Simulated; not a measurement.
The same group exchange along the group Ti, Zr, Hf.

Computed with an electronic-structure code on PBE0-D4/def2-TZVP structures; ΔE is electronic, products minus reactants. CCSD(T)/CBS adds triple-zeta CCSD(T) − MP2 to the extrapolated MP2 energy (def2 sets, frozen cores). This one scheme is used for every species. DFT in def2-TZVPP. B3LYP here is the variant with VWN-RPA as its local correlation; programs differ in this. Elements past krypton have def2 core potentials. For Hf, Ti, Zr outer-core shells are correlated without core-valence functions, which leaves a few kJ/mol of doubt a bond. Scalar relativity is left out up to krypton. One conformer a species, not always the lowest.

| reaction | MP2/CBS(def2) (kJ/mol) | B3LYP-D4 (kJ/mol) | CCSD(T)/CBS(def2) (kJ/mol) |
| --- | --- | --- | --- |
| `[OH][Ti]([OH])([F])[F]` + `NCCS` → `[OH][Ti]([F])([F])[SH]` + `NCCO` | 70 | 64 | 67 |
| `[OH][Zr]([OH])([F])[F]` + `NCCS` → `[OH][Zr]([F])([F])[SH]` + `NCCO` | 84 | 74 | 77 |
| `[OH][Hf]([OH])([F])[F]` + `NCCS` → `[OH][Hf]([F])([F])[SH]` + `NCCO` | 84 | 75 | 77 |

Largest T1 diagnostic: 0.024, for `[OH][Ti]([F])([F])[SH]`.

Wall-clock times of runs on species here: CCSD(T)/def2-TZVPP single point (8 runs), 3.1 s to 4.6 min each. They ran on 2 to 4 threads of various AMD EPYC, Arm Neoverse and Intel Xeon processors (where recorded), plus one NVIDIA H100 GPU for 3 of the runs. Some shared hosts and GPUs; development build.
